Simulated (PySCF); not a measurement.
Lowest triplet excitation (TDA) (eV) of eight silicon and germanium compounds: TDA-PBE beside TDA-B3LYP, computed with PySCF for isolated molecules in the bases named; differences from unrounded values. The eight are the first of their class met in an unordered collection, after screening for sound electronic states; none was chosen by its value. Each molecule has one DFT geometry for both levels.

| molecule | basis | TDA-B3LYP | TDA-PBE | difference |
|---|---|---|---|---|
| C4H7FSi, SMILES F[C@]1([SiH3])C=CC1 | def2-SVPD | 4.17 | 4.17 | 0.00 |
| C3H10O2Si, SMILES CCO[Si@@H](C)O | def2-SVPD | 6.79 | 6.02 | -0.78 |
| CH7ClOSi2, SMILES Cl[Si@@H]([SiH2]C)O | def2-SVPD | 5.80 | 5.35 | -0.44 |
| trichloro(chlorosilyl)silane (Cl4H2Si2), SMILES Cl[SiH2][Si](Cl)(Cl)Cl | def2-SVPD | 5.46 | 5.02 | -0.44 |
| C2H12OSi3, SMILES O([SiH2][SiH2][SiH3])CC | def2-SVPD | 5.25 | 4.79 | -0.46 |
| C2H8FNSi2, SMILES F[Si@@H](N)[SiH2]C=C | def2-SVPD | 4.17 | 4.15 | -0.01 |
| C3H4F2Si, SMILES C#CC(F)(F)[SiH3] | def2-SVPD | 4.93 | 4.87 | -0.06 |
| C2H6OSi2, SMILES O[Si@@H]1C=C[SiH2]1 | def2-SVPD | 4.23 | 4.18 | -0.05 |

TDA-PBE lies below TDA-B3LYP in 7 and above it in 0 of the eight; the mean signed difference is -0.28 and the largest -0.78 eV.
